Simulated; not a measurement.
Pa+, 90 electrons, occupied as [Rn] 5f1.5 6d0.5 7s2 (fractional occupations, a model configuration). Calculated with a radial shooting solver on a logarithmic mesh with Libxc functionals: Dirac Kohn-Sham, PBE, spin-unpolarised, spherical densities, point nucleus; open shells are shared between the two j in proportion to 2j + 1.

X-ray form factor f0, the Fourier transform of the density (f0(0) = 90):

sin(theta)/lambda (1/angstrom),f0 (electrons)
0.05,88.493
0.1,84.818
0.15,80.405
0.2,76.000
0.25,71.788
0.3,67.824
0.4,60.776
0.5,54.833
0.6,49.719
0.8,41.341
1,34.936
1.25,28.766
1.5,23.908
2,17.447

The run behind this took 0.32 s of wall time on one thread (processor not recorded).
